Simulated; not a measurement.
Polarisability of the seaborgium ion Sg6+, [Rn] 5f14, at imaginary frequency. Method: non-relativistic Kohn-Sham, LB94 model potential, spin-polarised, spherical densities, point nucleus; relativity is left out, which matters for an element this heavy; computed with a radial shooting solver on a logarithmic mesh with Libxc functionals. Response by self-consistent Sternheimer equations with the Hartree and adiabatic LDA kernel.

| w (hartree) | alpha1(iw) (bohr^3) | alpha2(iw) (bohr^5) |
|---|---|---|
| 0.00266 | 3.288 | 5.976 |
| 0.0143 | 3.287 | 5.976 |
| 0.0360 | 3.286 | 5.975 |
| 0.0697 | 3.283 | 5.971 |
| 0.118 | 3.274 | 5.963 |
| 0.186 | 3.254 | 5.943 |
| 0.280 | 3.211 | 5.901 |
| 0.413 | 3.128 | 5.814 |
| 0.605 | 2.967 | 5.641 |
| 0.892 | 2.679 | 5.297 |
| 1.35 | 2.214 | 4.645 |
| 2.12 | 1.595 | 3.548 |
| 3.59 | 0.9529 | 2.118 |
| 6.94 | 0.4271 | 0.8707 |
| 17.5 | 0.1074 | 0.1945 |

Static values: alpha1 = 3.288 bohr^3 (0.4872 angstrom^3; uncoupled 6.183), alpha2 = 5.976 bohr^5, alpha3 = 25.41 bohr^7. C6 = 17.41, C8 = 174.9, triple-dipole C9 = 40.08 atomic units. One-pole (London) frequency 4 C6 / (3 alpha1^2) = 2.148 hartree, against 4.057 for minus the highest occupied eigenvalue.

Run time: the run behind this took 2.5 s of wall time on one thread (processor not recorded).
